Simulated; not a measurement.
CH$_{5}$AlSSi. Total charge 0; spin multiplicity 1. Geometry: relaxed with PBE0-D4/def2-TZVP.

```xyz
9

C    -0.551   -1.021   -0.849
Al   -1.088    0.734   -0.165
Si    1.137    0.908    0.639
S     0.238   -1.103    0.823
H     0.191   -1.152   -1.632
H    -1.304   -1.808   -0.900
H    -2.514    1.263    0.264
H     1.518    1.333    2.012
H     2.373    0.845   -0.191
```

Problem. What is the dipole moment at B3LYP/def2-TZVPP? (Estimate.)

Solution. The calculation gave: 1.39 D, with components (-0.15, 0.62, -1.23) D in this frame, pointing from negative to positive charge.

Problem. And with PBE, r2SCAN, ωB97M-V? (An estimate is asked.)

Solution. Computed: PBE 1.21 D, r2SCAN 1.32 D, ωB97M-V 1.47 D.

Problem. Give the Mulliken charges with B3LYP, PBE, r2SCAN in def2-TZVPP. (An estimate is asked.)

Solution. The calculation gave: 
```tsv
atom	B3LYP	PBE	r2SCAN
C1	-0.31	-0.28	-0.26
Al2	0.34	0.29	0.40
Si3	0.14	0.08	0.14
S4	-0.17	-0.13	-0.17
H5	0.12	0.12	0.09
H6	0.11	0.11	0.08
H7	-0.12	-0.11	-0.15
H8	-0.05	-0.04	-0.07
H9	-0.06	-0.05	-0.07
```

B3LYP here is the variant with VWN-RPA as its local correlation; programs differ in this.

Wall-clock times of runs on this molecule (9 atoms): PBE0-D4/def2-TZVPP single point, 8 s; B97M-V/def2-TZVPP single point, 17 s; wB97M-V/def2-TZVPP single point, 21 s; PBE0-D4/def2-TZVP vibrational analysis, 3.4 min; PBE0-D4/def2-TZVP relaxation, 4 min. They ran on 2 threads of Intel Xeon Platinum 8259CL. The hosts were shared, and the program was a development build.
